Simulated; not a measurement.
One change: `CNC(O)(F)F` becomes `OC(F)(F)[SiH2]Cl`.

PBE0-D4/def2-TZVP geometries, multiplicity 1. Each molecule was computed in one conformer, which needn't be the lowest.

| property | `CNC(O)(F)F` |
| --- | --- |
| HOMO energy (PBE0/def2-TZVPP) / eV | -7.85 |
| HOMO–LUMO gap (PBE0/def2-TZVPP) / eV | 8.77 |
| HOMO energy (PBE/def2-TZVPP) / eV | -6.30 |
| LUMO energy (PBE0/def2-TZVPP) / eV | 0.92 |
| HOMO–LUMO gap (B3LYP/def2-TZVPP) / eV | 8.15 |
| size of the dipole moment (PBE/def2-TZVPP) / D | 2.77 |

**Question.** Give the same properties after the change, and the shifts. (Best estimate.)

**Answer.** The program gave:
```
                                      property  `OC(F)(F)[SiH2]Cl`  shift
            HOMO energy (PBE0/def2-TZVPP) / eV               -9.11  -1.26
          HOMO–LUMO gap (PBE0/def2-TZVPP) / eV                9.01   0.24
             HOMO energy (PBE/def2-TZVPP) / eV               -7.65  -1.35
            LUMO energy (PBE0/def2-TZVPP) / eV               -0.10  -1.02
         HOMO–LUMO gap (B3LYP/def2-TZVPP) / eV                8.57   0.42
size of the dipole moment (PBE/def2-TZVPP) / D                0.86  -1.91
```

With PBE0 the HOMO falls by 1.26 eV and the LUMO falls by 1.02 eV, so the gap widens by about 0.24 eV. PBE moves the HOMO by -1.35 eV and ωB97M-V by -1.10 eV. Dipoles are sizes alone; their direction can turn.

B3LYP here is the variant with VWN-RPA as its local correlation; programs differ in this.

Positive LUMOs are unbound, so they and the gaps depend on the basis.

Wall-clock times of runs on species here (9 to 11 atoms): PBE0-D4/def2-TZVPP single point (2 runs), 3.2 to 3.6 s each; B97M-V/def2-TZVPP single point, 9 s; wB97M-V/def2-TZVPP single point (2 runs), 13 s each; PBE0-D4/def2-TZVP relaxation (2 runs), 36 to 37 s each; PBE0-D4/def2-TZVP vibrational analysis, 2.6 min. They ran on 4 threads of Arm Neoverse V1 (where recorded). Some hosts were shared, and the program was a development build.
